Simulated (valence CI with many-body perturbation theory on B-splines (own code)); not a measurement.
**Which ion has this spectrum?**

A relativistic CI+MBPT calculation for an atom or ion with 6 electrons gives these levels (× 10³ cm⁻¹):

```
J  Parity      E     g
0    even   0.00      
1    even  24478  1.46
2    even  24619  1.11
2     odd  27698  1.46
1     odd  28586  1.11
2    even  49418  1.28
0    even  50065      
2     odd  51909  1.53
3     odd  52285  1.28
0     odd  52985      
1     odd  53211  1.29
2     odd  53263  1.03
1     odd  53313  1.27
2    even  56666  1.29
```

The energies are calculated, and their last digits are not significant.

**Question.** Which is it?
A. At79+
B. Ac83+
C. Fr81+
D. Rn80+

**Answer.** C. Fr81+, ground level (2s^2 2p1/2^2) J=0.

Run time: the calculation behind this needed 1.8 min on one thread of Arm Neoverse V1. The host was shared with other jobs, which can slow a run.
